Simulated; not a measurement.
The gradient vanishes at this geometry of AlBH2 (point group C2v).

```xyz
4

Al     0.0000     0.0000    -1.4558
B      0.0000     0.0000     1.0662
H      0.9774     0.0000     0.1948
H     -0.9774     0.0000     0.1948
```
Charge 0, spin multiplicity 1.

Question: Minimum or saddle, according to frozen-core CCSD(T)/def2-TZVP, restricted?

Answer: First-order saddle, 503i cm⁻¹. Vibrational wavenumbers (cm⁻¹): 503i, 413, 874, 1105, 1889, 1984. The lowest imaginary mode moves mainly H4, H3. Stepping along it and relaxing lowers the energy by 1.75 eV: the atoms rearrange to a network that is planar, 3 bonds (1 Al with 1 neighbour, 1 B with 3 neighbours), SMILES [BH2][Al], and the point group is then C2v (minimum). The log notes that the restricted HF determinant, a minimum among restricted ones, is lowered by spin polarisation, as is common in HF with low-lying triplets, stretched bonds or diradicals. The multiplicity was held at 1; other spin states were not compared, and one may lie lower.
